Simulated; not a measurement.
Consider the redistribution: `C=C[SiH]1CN1` + `[OH][GeH2][GeH3]` → `[GeH3][SiH]1CN1` + `C=[CH][GeH2][OH]`.

Computed with an electronic-structure code on PBE0-D4/def2-TZVP structures; ΔE is electronic, products minus reactants. CCSD(T)/CBS adds triple-zeta CCSD(T) − MP2 to the extrapolated MP2 energy (def2 sets, frozen cores). DFT in def2-TZVPP. B3LYP here is the variant with VWN-RPA as its local correlation; programs differ in this. For Ge outer-core shells are correlated without core-valence functions, which leaves a few kJ/mol of doubt a bond. Scalar relativity is left out up to krypton. One conformer a species, not always the lowest.

```csv
level,ΔE (kJ/mol)
B3LYP,22.3
CCSD/def2-TZVPP,14.6
SCS-MP2/def2-QZVPP,16.3
MP2/CBS(def2),16.2
```

Q: What does CCSD(T)/CBS give? (Best estimate.)

A: Computed: +15.1 kJ/mol. The listed levels differ from it by 7.2, -0.5, 1.2, 1.1 kJ/mol.

Largest T1 diagnostic among the species: 0.013.

In def2-TZVPP, CCSD(T) changes the Hartree–Fock value by −7.2 kJ/mol (the triples alone add −1.2 kJ/mol) and MP2 changes it by −6.1 kJ/mol.

CCSD(T)/CBS has its own doubt, a few kJ/mol and more with outer-core shells, so smaller differences from it don't rank the levels.

Wall-clock times of runs on species here (9 to 12 atoms): PBE0-D4/def2-TZVPP single point (4 runs), 2.3 to 3.6 s each; CCSD(T)/def2-TZVPP single point (4 runs), 87 s to 3 min each. They ran on 4 threads of various Arm Neoverse and Intel Xeon processors (where recorded). Some hosts were shared, and the program was a development build.
